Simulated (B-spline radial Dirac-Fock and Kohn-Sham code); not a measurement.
## Magnetic form factor of the 5f shell of Fm¹²⁺

System: the Fm¹²⁺ ion, configuration 1s2 2s2 2p6 3s2 3p6 3d10 4s2 4p6 4d10 4f14 5s2 5p6 5d10 5f6 6s2 6p2.

These are calculated numbers from a radial finite-basis atomic code; the model is configuration-average Dirac-Fock orbitals. ⟨j_K⟩ is the integral of the 5f radial density with the spherical Bessel function j_K(4πsr), s = sin θ/λ.

```
s (Å⁻¹)     ⟨j0⟩     ⟨j2⟩    ⟨j4⟩    ⟨j6⟩
      0   1.0000   0.0000  0.0000  0.0000
   0.07   0.9683   0.0126  0.0001  0.0000
   0.09   0.9481   0.0205  0.0002  0.0000
   0.11   0.9234   0.0302  0.0004  0.0000
   0.14   0.8787   0.0473  0.0009  0.0000
   0.18   0.8070   0.0739  0.0024  0.0000
   0.22   0.7249   0.1031  0.0050  0.0001
   0.28   0.5911   0.1469  0.0116  0.0006
   0.34   0.4559   0.1854  0.0219  0.0016
   0.43   0.2729   0.2233  0.0434  0.0049
   0.53   0.1200   0.2318  0.0717  0.0124
   0.67   0.0037   0.1949  0.1060  0.0291
   0.83  -0.0275   0.1228  0.1225  0.0520
   1.03  -0.0034   0.0451  0.1082  0.0728
   1.29   0.0305  -0.0009  0.0638  0.0756
    1.6   0.0356  -0.0030  0.0200  0.0542
```

Radial moments of the shell: ⟨r²⟩ = 0.8914, ⟨r⁴⟩ = 1.242, ⟨r⁶⟩ = 2.502 in powers of bohr.
